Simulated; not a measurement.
The gradient vanishes at this geometry of [IF4]+ (point group C4v).

```xyz
5

I      0.0000     0.0000     0.5517
F      1.6834     0.0000    -0.1379
F      0.0000     1.6834    -0.1379
F     -1.6834     0.0000    -0.1379
F      0.0000    -1.6834    -0.1379
```
Charge +1, spin multiplicity 1.

Question: A frequency calculation with frozen-core MP2/def2-TZVP with def2 ECPs, restricted as run follows. What does it show?

Answer: First-order saddle, 92i cm⁻¹. Modes (cm⁻¹): 92i, 323, 337, 337, 401, 678, 734, 747, 747. The lowest imaginary mode moves mainly F2, F3, F4, F5. Stepping along it and relaxing lowers the energy by 3.42 kcal/mol: the bonds are kept, in a shape that is four-coordinate with largest angles of 164° and 102° (that point against this one: sorted bond angles differing by up to 33°), and the point group is then C2v (minimum).
